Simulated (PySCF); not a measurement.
B(F)(Me)2(OH2) (C2H8BFO), SMILES CB(C)F.O (of its parts, which are bonded in the computed structure), neutral, multiplicity 1.

Geometry: B3LYP-D3(BJ)/def2-SVP. The structure was generated by enumeration; whether it is a known compound was not checked.

Level of theory: r2SCAN/def2-TZVP in PySCF.

```json
{
 "total_energy": "-280.99352 hartree",
 "point_group": "Cs",
 "highest_occupied_level": "-6.80 eV",
 "lowest_empty_level": "-0.11 eV",
 "orbital_gap": "6.69 eV",
 "dipole_moment": "2.94 D",
 "quadrupole, principal values (traceless, Buckingham form, about the centre of nuclear charge)": "-8.66, -0.87, 9.54 D·Å",
 "mean_static_polarisability": "48.2 bohr³ (7.15 Å³)",
 "polarisability_principal_values": "43.7, 49.4, 51.6 bohr³"
}
```
